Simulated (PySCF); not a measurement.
## Eu(NCS)2 at several levels of theory

Computed with PySCF 2.14.0 (density fitting, no spin-orbit coupling) at the geometry relaxed with BP86:

```xyz
7
Eu(NCS)2 (singlet in the valence; each metal's 4f electrons, 7 of them, lie in its core potential, out of spins and levels)
Eu    0.0000    0.0000    0.0000
N     0.0000    0.0000    2.3806
C     0.0000    0.0000    3.5965
S     0.0000    0.0000    5.2004
N     0.0000    0.0000   -2.3806
C     0.0000    0.0000   -3.5965
S     0.0000    0.0000   -5.2004
```

| level | basis | state | HOMO (eV) | gap (eV) | charge on Eu1 (e) | population of f-type functions on Eu1 (polarisation alone where 4f lies in the core) | dipole about the centre of mass (D) | largest force component (eV/Å) |
| --- | --- | --- | --- | --- | --- | --- | --- | --- |
| BP86 | Eu lcecp-0-SVP with ECP53, N def2-SVP, C def2-SVP, S def2-SVP | singlet | – | – | 1.04 | 0.02 | 0.00 | 0.01 |
| M06-L | the same | singlet | – | – | 1.22 | 0.02 | 0.00 | 1.25 |
| CAM-B3LYP | the same | singlet | – | – | 1.14 | 0.02 | 0.00 | 2.05 |
| wB97X | the same | singlet | – | – | 1.20 | 0.02 | 0.00 | 2.14 |
| BP86 | Eu lcecp-0-TZVP with ECP53, N def2-TZVP, C def2-TZVP, S def2-TZVP | singlet | – | – | 1.44 | 0.03 | 0.00 | 0.89 |
| PBE0 | Eu def2-SVP with ECP28, N def2-SVP, C def2-SVP, S def2-SVP | octet | -6.27 | 3.55 | 1.18 | 7.02 | 0.00 | 1.57 |

In the lcecp rows the 4f levels are missing from HOMO and gap, and the state counts the valence alone.

HOMO and gap are taken over both spins. Charges are Mulliken's, which hang on the basis. The relaxation used the grid (50, 194), these runs (75, 302) or, all-electron (x2c bases, spin-free X2C Hamiltonian), (99, 590).

Question: What does BLYP with Eu lcecp-0-SVP with ECP53, N def2-SVP, C def2-SVP, S def2-SVP give here?

Answer: state singlet, charge on Eu1 (e) 0.99, population of f-type functions on Eu1 (polarisation alone where 4f lies in the core) 0.02, dipole about the centre of mass (D) 0.00, largest force component (eV/Å) 0.17. Time: 6.8 s on 2 threads of Arm Neoverse V2, with other jobs on the host, from an already converged density.

A frequency check found unstable modes (2, the lowest at -19 cm⁻¹), so the relaxed geometry is a saddle point, or these are noise. An lcecp potential fixes the number of 4f electrons, so in runs with it no electron can move into or out of that shell.

Rows with open f shells in the valence may stand above their lowest state, and their gaps can end on f levels.
